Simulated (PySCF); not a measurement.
- GFN2-xTB geometry
- PBE0/pcSseg-1 with gauge-including orbitals
- program: PySCF 2.14.0 with density-fitted response routines
- a single conformation, in vacuum, non-relativistic, averaged over atoms made equivalent by symmetry, fast rotation or ring inversion

Chemical shifts δ = σref − σ; 1H, 13C vs TMS, all at this level. Shifts are as computed. Against solution values, carbons near 30 ppm lie about +3 ppm off and those near 130 ppm about +5 ppm. Of 1211 compounds with measured shifts, 218 miss one by over three times the rms of a fit or turn the order of signals round; such compounds aren't used in these exercises.

Problem. Order these molecules by the shift of their most deshielded carbon-bound hydrogen, lowest δ first.
A. CC(C)c1pcpc(C#N)p1
B. C=N[C@@H]1CC12C=CC=C2
C. C=C(C)c1ccncc1
D. CC(C)=C[SiH2][C@@H](C)F

Solution. D (5.13 ppm, hydrogen on an alkene CH), B (7.77 ppm, hydrogen on a C=N carbon), C (8.95 ppm, hydrogen on an aromatic CH next to a ring nitrogen), A (11.18 ppm, hydrogen on an aromatic CH).

Problem. How many 13C and 1H signals does each give (equivalence by symmetry and fast rotation, but not about amide C–N or C=N bonds)? `CC(C)c1pcpc(C#N)p1`, `C=C(C)c1ccncc1`, `CC(C)=C[SiH2][C@@H](C)F`, `C=N[C@@H]1CC12C=CC=C2`

Solution. CC(C)c1pcpc(C#N)p1: 6 C, 3 H; C=C(C)c1ccncc1: 6 C, 5 H; CC(C)=C[SiH2][C@@H](C)F: 6 C, 7 H; C=N[C@@H]1CC12C=CC=C2: 8 C, 9 H.

Cost: 4 timed runs behind this (PBE0/pcSseg-1 NMR shielding; inputs of 18 to 21 atoms) took 16 to 83 s of wall time each, on one thread of various Arm Neoverse and Intel Xeon processors (where recorded). Some hosts were shared with other jobs.
